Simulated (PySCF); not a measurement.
```xyz
5

O      1.5123    -0.1743     0.0820
Si    -0.1719     0.0205    -0.0094
H     -0.2630     1.4358    -0.5020
H     -0.5213    -1.0596    -0.9925
H     -0.5561    -0.2223     1.4218
```

Charge 1, multiplicity 3.

### Question
Give the Mulliken and meta-Löwdin atomic charges from B3LYP-D3(BJ)/def2-TZVP (PySCF 2.14.0).

### Answer

```
atom  Mulliken (e)  meta-Löwdin (e)
----  ------------  ---------------
O1            0.11             0.00
Si2           0.44             0.81
H3            0.15             0.06
H4            0.15             0.06
H5            0.15             0.06
```
